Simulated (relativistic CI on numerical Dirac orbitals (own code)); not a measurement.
# Inner-shell lines of Xe²⁰⁺

Method of calculation: Dirac-Coulomb-Breit CI, separate exchange-only KLI orbitals for each configuration, QED by a radiative potential, valence Slater integrals scaled by 0.85 (own radial code, finite nucleus).

Configurations in the expansion (outside the closed core 1s2 2p6 3s2 3p6 3d10): 2s2 4s2 4p4, 2s 4s2 4p5, 2s 4s2 4p4 5p, 2s2 4s 4p5, 2s 4s 4p5 5p, 2s 4s 4p6. Levels of other configurations are missing.

The table holds the strongest lines. The upper levels have an inner-shell vacancy. Auger decay, open to those above the ionisation limit, is not computed, and radiative decays to configurations outside the model are missing too. Absolute energies can be off by a few tenths of a per cent, so close lines can change order. LS names give the leading component, which can be well under half, for lower levels too. Brackets number the levels in order of energy.

| E (eV) | Upper | Lower | A (s⁻¹) | gA (s⁻¹) |
| --- | --- | --- | --- | --- |
| 5388.9 | 2s 4s2 4p5 3P°_1 [13] | 2s2 4s2 4p4 3P_0 [5] | 1.62e+13 | 4.85e+13 |
| 5389.2 | 2s 4s2 4p5 3P°_2 [10] | 2s2 4s2 4p4 1D_2 [4] | 9.13e+12 | 4.56e+13 |
| 5389.8 | 2s 4s2 4p5 1P°_1 [11] | 2s2 4s2 4p4 1D_2 [4] | 2.50e+13 | 7.49e+13 |
| 5391.9 | 2s 4s2 4p5 3P°_2 [10] | 2s2 4s2 4p4 3P_1 [3] | 1.23e+13 | 6.16e+13 |
| 5403.0 | 2s 4s2 4p5 1P°_1 [11] | 2s2 4s2 4p4 1S_0 [2] | 1.37e+13 | 4.11e+13 |
| 5406.2 | 2s 4s2 4p5 3P°_1 [13] | 2s2 4s2 4p4 1D_2 [4] | 3.64e+13 | 1.09e+14 |
| 5406.9 | 2s 4s2 4p5 3P°_2 [10] | 2s2 4s2 4p4 3P_2 [1] | 2.41e+13 | 1.20e+14 |
| 5407.6 | 2s 4s2 4p5 1P°_1 [11] | 2s2 4s2 4p4 3P_2 [1] | 2.95e+13 | 8.85e+13 |
| 5408.7 | 2s 4s2 4p5 3P°_0 [12] | 2s2 4s2 4p4 3P_1 [3] | 4.17e+13 | 4.17e+13 |
| 5411.3 | 2s 4s 4p6 3S_1 [14] | 2s2 4s 4p5 3P°_2 [6] | 3.43e+13 | 1.03e+14 |
| 5678.5 | 2s 4s 4p5 5p 3D_3 [59] | 2s2 4s 4p5 3P°_2 [6] | 5.09e+12 | 3.57e+13 |
| 5678.7 | 2s 4s2 4p4 5p 3D°_3 [17] | 2s2 4s2 4p4 3P_2 [1] | 4.94e+12 | 3.46e+13 |
| 5679.7 | 2s 4s2 4p4 5p 3F°_3 [36] | 2s2 4s2 4p4 1D_2 [4] | 5.88e+12 | 4.11e+13 |
| 5684.8 | 2s 4s 4p5 5p 3P_2 [63] | 2s2 4s 4p5 3P°_2 [6] | 6.65e+12 | 3.32e+13 |
| 5685.5 | 2s 4s 4p5 5p 3D_3 [65] | 2s2 4s 4p5 3P°_2 [6] | 7.67e+12 | 5.37e+13 |
| 5685.6 | 2s 4s2 4p4 5p 3P°_2 [24] | 2s2 4s2 4p4 3P_2 [1] | 7.39e+12 | 3.70e+13 |
| 5686.0 | 2s 4s2 4p4 5p 3D°_3 [25] | 2s2 4s2 4p4 3P_2 [1] | 7.96e+12 | 5.57e+13 |
| 5686.4 | 2s 4s2 4p4 5p 1F°_3 [47] | 2s2 4s2 4p4 1D_2 [4] | 9.32e+12 | 6.52e+13 |
| 5686.4 | 2s 4s2 4p4 5p 3D°_2 [41] | 2s2 4s2 4p4 3P_1 [3] | 1.00e+13 | 5.01e+13 |
| 5687.9 | 2s 4s2 4p4 5p 1D°_2 [51] | 2s2 4s2 4p4 1D_2 [4] | 7.99e+12 | 4.00e+13 |

Cost: the run behind this took 0.34 s on one thread (processor not recorded).
